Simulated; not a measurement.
Reactions of CH₉NSSi₂ (`N[SiH2]CS[SiH3]`).

Program: an electronic-structure code. Geometries: PBE0-D4/def2-TZVP. ΔE: electronic, gas phase. CCSD(T)/CBS adds triple-zeta CCSD(T) − MP2 to the extrapolated MP2 energy (def2 sets, frozen cores). This one scheme is used for every species. Functionals use def2-TZVPP. B3LYP here is the variant with VWN-RPA as its local correlation; programs differ in this. For Ge outer-core shells are correlated without core-valence functions, which leaves a few kJ/mol of doubt a bond. Scalar relativity is left out up to krypton. Each species was taken in one conformer, which may not be the lowest.

```csv
reaction,PBE-D4 (kcal/mol),B3LYP-D4 (kcal/mol),CCSD/CBS(def2) (kcal/mol),MP2/CBS(def2) (kcal/mol)
`N[SiH2]CS[SiH3]` + H₂O → `N[SiH2]CO` + `[SiH3]S`,12.1,12.3,14.1,17.3
`N[SiH2]CS[SiH3]` + CH₃OH → `COCS[SiH3]` + `N[SiH3]`,13.8,13.7,16.0,17.1
`N[SiH2]CS[SiH3]` + `CS[SiH2]O` → `CS[SiH2][SiH2]N` + `OCS[SiH3]`,37.6,42.8,46.0,48.7
`N[SiH2]CS[SiH3]` + `N[SiH2]S` → `N[SiH2]S[SiH2]N` + `CS[SiH3]`,-20.2,-19.3,-18.6,-20.0
`N[SiH2]CS[SiH3]` + `OCO` → `N[SiH2]OCO` + `CS[SiH3]`,-21.8,-24.7,-24.8,-24.1
`N[SiH2]CS[SiH3]` + `[OH][GeH3]` → `N[SiH2][O][GeH3]` + `CS[SiH3]`,-26.0,-29.4,-29.9,-28.9
`N[SiH2]CS[SiH3]` + `C=N` → `C=NCS[SiH3]` + `N[SiH3]`,11.0,11.2,12.7,12.5
`N[SiH2]CS[SiH3]` → `NCS[SiH3]` + `[SiH2]`,84.5,84.5,85.5,92.9
`N[SiH2]CS[SiH3]` + `O[SiH2][SiH3]` → `N[SiH2]O[SiH2][SiH3]` + `CS[SiH3]`,-28.5,-32.4,-31.8,-31.0
`N[SiH2]CS[SiH3]` + `N[SiH](S)Cl` → `N[SiH2]S[SiH](N)Cl` + `CS[SiH3]`,-19.2,-18.9,-17.7,-19.2
```

(1) Give the CCSD(T)/CBS values in the same order. (Estimate.)

Largest T1 diagnostic: 0.014, for `[SiH2]`.

Results:

(1) The program gave: 14.7, 15.7, 45.2, -19.0, -24.2, -29.1, 12.5, 86.4, -31.1, -18.2 kcal/mol.

Wall-clock times of runs on species here (3 to 14 atoms): PBE-D4/def2-TZVPP single point (25 runs), 0.25 to 4.1 s each on 2 to 4 threads, plus one NVIDIA H100 GPU for 5 of the runs; PBE0-D4/def2-TZVP vibrational analysis (16 runs), 0.8 s to 3.5 min each on 2 to 4 threads. They ran on various AMD EPYC, Arm Neoverse and Intel Xeon processors (where recorded). Some hosts and some GPUs were shared with other jobs. The program was a development build.
